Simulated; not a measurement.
The numbers below are computed, except where a source is named.
Fr, configuration [Rn] 7p1 (not the ground configuration).

Level of theory: Dirac Kohn-Sham, PBEsol, spin-unpolarised, spherical densities, point nucleus; open shells fill j = l - 1/2 first (a radial shooting solver on a logarithmic mesh with Libxc functionals).

Energy parts (Ry):
total: -48644.9451
kinetic: 58040.1018
electron-nucleus: -124265.7501
Hartree: 18434.0868
exchange-correlation: -853.3836

Orbitals (lengths in bohr, moments of r in powers of bohr; r(max) is where P^2 peaks):
[
 {"orbital": "1s1/2", "occ.": "2", "eigenvalue (Ry)": "-7436.541", "r(max)": "0.008942", "small-component weight": "1.12e-01"},
 {"orbital": "2s1/2", "occ.": "2", "eigenvalue (Ry)": "-1359.103", "r(max)": "0.05274", "small-component weight": "2.61e-02"},
 {"orbital": "2p1/2", "occ.": "2", "eigenvalue (Ry)": "-1307.921", "r(max)": "0.03816", "small-component weight": "2.62e-02"},
 {"orbital": "2p3/2", "occ.": "4", "eigenvalue (Ry)": "-1094.135", "r(max)": "0.04647", "small-component weight": "2.26e-02"},
 {"orbital": "3s1/2", "occ.": "2", "eigenvalue (Ry)": "-335.2239", "r(max)": "0.1486", "small-component weight": "8.88e-03"},
 {"orbital": "3p1/2", "occ.": "2", "eigenvalue (Ry)": "-312.0571", "r(max)": "0.1380", "small-component weight": "8.83e-03"},
 {"orbital": "3p3/2", "occ.": "4", "eigenvalue (Ry)": "-263.5491", "r(max)": "0.1546", "small-component weight": "7.78e-03"},
 {"orbital": "3d3/2", "occ.": "4", "eigenvalue (Ry)": "-226.1983", "r(max)": "0.1195", "small-component weight": "7.67e-03"},
 {"orbital": "3d5/2", "occ.": "6", "eigenvalue (Ry)": "-216.0920", "r(max)": "0.1239", "small-component weight": "7.40e-03"},
 {"orbital": "4s1/2", "occ.": "2", "eigenvalue (Ry)": "-81.12033", "r(max)": "0.3321", "small-component weight": "3.14e-03"},
 {"orbital": "4p1/2", "occ.": "2", "eigenvalue (Ry)": "-70.88523", "r(max)": "0.3288", "small-component weight": "3.04e-03"},
 {"orbital": "4p3/2", "occ.": "4", "eigenvalue (Ry)": "-58.60669", "r(max)": "0.3618", "small-component weight": "2.64e-03"},
 {"orbital": "4d3/2", "occ.": "4", "eigenvalue (Ry)": "-42.11571", "r(max)": "0.3509", "small-component weight": "2.43e-03"},
 {"orbital": "4d5/2", "occ.": "6", "eigenvalue (Ry)": "-39.83220", "r(max)": "0.3607", "small-component weight": "2.33e-03"},
 {"orbital": "4f5/2", "occ.": "6", "eigenvalue (Ry)": "-18.26638", "r(max)": "0.3120", "small-component weight": "1.98e-03"},
 {"orbital": "4f7/2", "occ.": "8", "eigenvalue (Ry)": "-17.70637", "r(max)": "0.3164", "small-component weight": "1.94e-03"},
 {"orbital": "5s1/2", "occ.": "2", "eigenvalue (Ry)": "-16.31599", "r(max)": "0.7047", "small-component weight": "9.35e-04"},
 {"orbital": "5p1/2", "occ.": "2", "eigenvalue (Ry)": "-12.55880", "r(max)": "0.7310", "small-component weight": "8.44e-04"},
 {"orbital": "5p3/2", "occ.": "4", "eigenvalue (Ry)": "-9.92139", "r(max)": "0.8045", "small-component weight": "7.11e-04"},
 {"orbital": "5d3/2", "occ.": "4", "eigenvalue (Ry)": "-4.51576", "r(max)": "0.8936", "small-component weight": "5.24e-04"},
 {"orbital": "5d5/2", "occ.": "6", "eigenvalue (Ry)": "-4.15030", "r(max)": "0.9197", "small-component weight": "4.95e-04"},
 {"orbital": "6s1/2", "occ.": "2", "eigenvalue (Ry)": "-2.17317", "r(max)": "1.581", "small-component weight": "1.92e-04"},
 {"orbital": "6p1/2", "occ.": "2", "eigenvalue (Ry)": "-1.23702", "r(max)": "1.777", "small-component weight": "1.41e-04"},
 {"orbital": "6p3/2", "occ.": "4", "eigenvalue (Ry)": "-0.89744", "r(max)": "2.006", "small-component weight": "1.08e-04"},
 {"orbital": "7p1/2", "occ.": "1", "eigenvalue (Ry)": "-0.09616", "r(max)": "6.583", "small-component weight": "7.96e-06"},
 {"orbital": "7p3/2", "occ.": "0", "eigenvalue (Ry)": "-0.08076", "r(max)": "7.303", "small-component weight": "6.49e-06"}
]

The highest occupied level is 7p1/2 at -1.308 eV. The density falls to 0.001 e/bohr^3 at r = 4.45 bohr.

The calculation behind this needed 0.23 s of wall time on one thread (processor not recorded).
